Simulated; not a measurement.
Someone proposes this structure and relaxes it. [W(O)2F]+ (intended: SMILES [O]=[W+](=[O])[F]), positions of W1 and O3 exchanged.

```xyz
4

W     -0.5936    -0.7946     1.3288
O      1.4946    -0.3958    -0.5853
O      0.1650     0.3498     0.2573
F     -1.0659     0.8405    -1.0008
```
Charge +1, spin multiplicity 1.

Level of theory: PBE0/def2-TZVP with def2 ECPs, restricted as run.

After 17 energy evaluations the energy has fallen by 241.5 kcal/mol and it rearranges. Against the start: Newly counted as bonds: W1–O2 (2.86 → 1.84 Å), W1–F4 (2.89 → 1.81 Å), O2–O3 (1.74 → 1.43 Å). The end point (Cs): minimum.

Final geometry:
```xyz
4

W     -0.4635    -0.1817     0.1750
O      1.3099    -0.5914    -0.0756
O      1.1187     0.6123     0.6673
F     -1.9650     0.1607    -0.7667
```

Another start of this set ends 113.3 kcal/mol lower at this level (the intended structure, SMILES [O]=[W+](=[O])[F]; Cs). Spin–orbit coupling is left out, which matters for heavy atoms. Bonds are judged by distance (1.2 times the sum of covalent radii, 1.32 for bridging hydrogen, 1.5 where pieces are held stiffly; atoms across a flat four-ring of two O, N, S or halogen bridges, and doubly bridged s-block atoms, are not joined).

The first relaxation and Hessian took roughly 4 core-minutes.
